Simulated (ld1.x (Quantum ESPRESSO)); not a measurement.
Cutoff test, radium (Ra), TM semilocal

```json
{
  "Element": "radium (Ra)",
  "Generator": "ld1.x (Quantum ESPRESSO) 7.5",
  "Type": "norm-conserving Troullier–Martins (semilocal form)",
  "Functional": "LDA (PZ)",
  "Relativity": "scalar-relativistic",
  "Frozen core": "[Xe] 4f14 5d10 6s2",
  "Valence charge": "8",
  "Reference configuration": "6p6 6d0 7s2 7p0",
  "Partial waves": "6p (bound): rc 2.60 bohr; 6d (bound, empty): rc 4.20 bohr; 7s (bound): rc 3.55 bohr",
  "Local potential": "the s channel",
  "Core correction": "none"
}
```

The pseudo-atom Hamiltonian at the reference potential is diagonalised in spherical Bessel functions j_l(qr) that vanish at 20 bohr, with q² up to the cutoff. All-electron valence levels (Ry): 6p -1.2276, 7p -0.0777, 6d -0.1056, 7s -0.2517.

Q: How do the lowest levels (Ry) of each channel move with the cutoff, and are there ghosts?

A:

```csv
cutoff (Ry),p #1,p #2,p #3,d #1,s #1,s #2,Σ f·Δε (mRy)
8,-1.2095,-0.0781,0.0569,-0.1055,-0.2514,0.0030,109.1
10,-1.2128,-0.0781,0.0569,-0.1056,-0.2515,0.0029,89.4
15,-1.2256,-0.0790,0.0566,-0.1056,-0.2517,0.0029,11.9
18,-1.2268,-0.0791,0.0565,-0.1056,-0.2517,0.0029,4.5
21,-1.2270,-0.0792,0.0565,-0.1056,-0.2517,0.0029,3.7
25,-1.2271,-0.0792,0.0565,-0.1056,-0.2517,0.0029,2.9
35,-1.2276,-0.0792,0.0565,-0.1056,-0.2517,0.0029,0.2
40,-1.2276,-0.0792,0.0565,-0.1056,-0.2517,0.0029,0.1
400,-1.2276,-0.0792,0.0565,-0.1056,-0.2517,0.0029,0.0
```

Result: no extra level below or beside the all-electron valence levels (p, d, s tested); the semilocal form is local in each channel, so this says nothing of the separable form that plane-wave codes build from it; 10 mRy is reached at 18 Ry and 1 mRy at 30 Ry.

3 of 9 tests not solved or not reliable.

Run time: the calculation behind this took 2.6 s (wall time) on one thread (processor not recorded).
